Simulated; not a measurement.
ClFGeHI, SMILES `[F][GeH]([Cl])[I]`. Charge 0, multiplicity 1. I takes the def2 core potential.

(1) What are the harmonic wavenumbers in cm⁻¹ at PBE0-D4/def2-TZVP (finite differences of forces, unscaled)? (An estimate is asked.)

(2) Is this a minimum?

(3) Give the ideal-gas thermochemistry at 298.15 K and 1 bar (rigid rotor, harmonic oscillator; point group C1, symmetry number 1).

(4) And at 400, 500, 600, 800 and 1000 K?

(5) Rotational constants (cm⁻¹)?

Results:

(1) The program gave: 109, 162, 200, 271, 444, 689, 696, 729, 2200.

(2) Yes, all 9 modes are real.

(3) Zero-point energy 32.9 kJ/mol; H(298) − E = 50.6 kJ/mol; entropy 347.6 J/(mol·K), of which translation 178.0, rotation 122.5, vibration 47.1; G(298) − E = -53.1 kJ/mol.

(4) 
```
T (K)  H − E (kJ/mol)  S (J/mol/K)  G − E (kJ/mol)
  400            59.1        372.2           -89.8
  500            68.1        392.2          -128.0
  600            77.4        409.1          -168.1
  800            96.7        436.9          -252.8
 1000           116.7        459.2          -342.5
```

(5) 0.115, 0.03022, 0.02563.

Wall times of runs on this molecule (5 atoms): PBE0-D4/def2-TZVP relaxation, 35 s; PBE0-D4/def2-TZVP vibrational analysis, 1.9 min. They ran on 4 threads of Arm Neoverse N1. The hosts were shared with other jobs. The program was a development build.
